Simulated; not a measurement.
Reactions of `BNC(C)=CF`.

Computed with an electronic-structure code on PBE0-D4/def2-TZVP structures; ΔE is electronic, products minus reactants. CCSD(T)/CBS is the MP2 limit (def2-TZVPP, def2-QZVPP) plus CCSD(T) − MP2 in def2-TZVPP, frozen cores. This one scheme is used for every species, atoms too. Double bonds are as drawn, so ΔE can hold a change between cis and trans. No spin–orbit coupling; open shells (•) take unrestricted orbitals. Spin–orbit coupling would lower the free atoms: a little for B, C, F. Bonds to Br are less sure, by a few kJ/mol each and by 10 to 20 or more in all where they break to atoms, as the def2 sets lack core-valence functions. Scalar relativity is left out up to krypton. One conformer a species, not always the lowest.

(1) Order these by ΔE at CCSD(T)/CBS, lowest first. (Best estimate.)
A. `BN/C(C)=C\F` + HBr → `C/C(Br)=C\F` + `BN`
B. `BN/C(C)=C\F` → `NCB/C=C/F`
C. `BN/C(C)=C\F` → B• + 3 C• + F• + 7 H• + N•
D. `BN/C(C)=C\F` → `C/C(BN)=C\F`
E. `BN/C(C)=C\F` → `BC(=C)NCF`
F. `BN/C(C)=C\F` + H₂ → `BNC(=C)C` + H–F

Largest T1 diagnostic: 0.014, for B•.

## Answers

(1) F (-1.09 eV), D (-0.72 eV), A (+0.14 eV), B (+1.24 eV), E (+1.41 eV), C (+53.99 eV).

Wall-clock times of runs on species here (2 to 13 atoms): PBE0-D4/def2-TZVPP single point (10 runs), 0.05 to 3.8 s each; CCSD(T)/def2-TZVPP single point (10 runs), 0.1 s to 6.3 min each. They ran on 2 to 4 threads of various AMD EPYC and Arm Neoverse processors (where recorded). Some hosts were shared, so the times are rough. The program was a development build.
